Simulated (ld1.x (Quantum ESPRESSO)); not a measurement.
## Logarithmic derivatives: tin, TM

| Property | Result |
| --- | --- |
| Element | tin (Sn) |
| Generator | ld1.x (Quantum ESPRESSO) 7.5 |
| Type | norm-conserving Troullier–Martins (Kleinman–Bylander form) |
| Functional | PBE |
| Relativity | scalar-relativistic |
| Frozen core | [Kr] 4d10 |
| Valence charge | 4 |
| Reference configuration | 5s2 5p1.5 (charge +0.5) |
| Partial waves | 5s (bound): rc 1.65 bohr; 5p (bound): rc 2.70 bohr; 5d channel at 0.35 Ry: rc 2.45 bohr |
| Local potential | all-electron potential smoothed inside 1.40 bohr (lloc = -1) |
| Core correction | Bessel-smoothed model core inside 0.95 bohr |

The phase is arctan(r·u′/u) with u = r·R(r), unwrapped; energies in Ry, scanned from -3 to 5 Ry. A pole is an energy at which the radial function vanishes at the test radius. The pseudo phase is shifted by a multiple of π to meet the all-electron one at the reference energy, and phase errors are pseudo minus all-electron; the curves can meet again beyond the range given. Levels narrower than the energy grid can be missing from the lists of poles. Where the grid stepped over a known ghost or core level, its pole and its step of π were put in at the level’s energy.

| channel | radius (bohr) | reference energy (Ry) | poles, all-electron | poles, pseudo | unbroken range about the reference energy with phases within 0.05 rad | phase error 1 Ry above the reference energy (rad) |
| --- | --- | --- | --- | --- | --- | --- |
| s | 2.95 | -1.03 | -0.28 | -0.28, 4.90 | below 1.6 | -0.002 |
| p | 2.95 | -0.50 | 0.77 | -1.03, 0.81 | -0.9 to 3.0 | +0.006 |
| d | 2.95 | 0.35 | -2.15, 2.67 | 1.22, 3.84 | -1.9 to 0.6 | -0.672 |

Note: ghost states, extra bound levels that the all-electron valence spectrum of the same l lacks: s at -104.7 eV, p at -14.0 eV. A true bound ghost makes a file unfit for plane-wave use.

Phases in the s channel:

```tsv
E (Ry)	all-electron	pseudo
-3.00	1.310	1.310
-2.76	1.287	1.287
-2.52	1.256	1.256
-2.28	1.213	1.213
-2.04	1.147	1.147
-1.80	1.031	1.030
-1.56	0.778	0.776
-1.32	0.073	0.071
-1.08	-0.901	-0.901
-0.84	-1.297	-1.297
-0.60	-1.459	-1.460
-0.36	-1.548	-1.549
-0.12	-1.608	-1.609
0.12	-1.653	-1.656
0.36	-1.693	-1.697
0.60	-1.732	-1.738
0.84	-1.773	-1.782
1.08	-1.820	-1.834
1.32	-1.879	-1.903
1.56	-1.959	-2.004
1.80	-2.081	-2.172
2.04	-2.288	-2.496
2.28	-2.677	-3.122
2.52	-3.305	-3.796
2.76	-3.857	-4.165
3.00	-4.162	-4.351
3.24	-4.327	-4.457
3.48	-4.427	-4.527
3.72	-4.494	-4.576
3.96	-4.541	-4.613
4.20	-4.577	-4.644
4.44	-4.606	-4.670
4.68	-4.629	-4.692
4.92	-4.649	-4.714
```

The calculation behind this took 2.2 s (wall time) on one thread (processor not recorded).
